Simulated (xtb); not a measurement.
H₃As, charge -1, doublet, at the geometry of the source list (a state made from the parent by changing its charge; the spin is typed, not shown lowest).

Here is a job for xtb.
```
$ xtb mol.xyz --gfn 0 --chrg -1 --uhf 1 --alpb benzene --json

# file mol.xyz
4

As     0.00400000    -0.00260000     0.65880000
H     -0.72090000    -0.97200000    -0.22550000
H     -0.48990000     1.11570000    -0.20830000
H      1.20680000    -0.14110000    -0.22500000
```

What does this run give for the total energy, partial charges in atom order?


```yaml
total_energy: -5.4152 Eh
partial_charges_in_atom_order: As1 -0.22, H2 -0.26, H3 -0.26, H4 -0.26
```
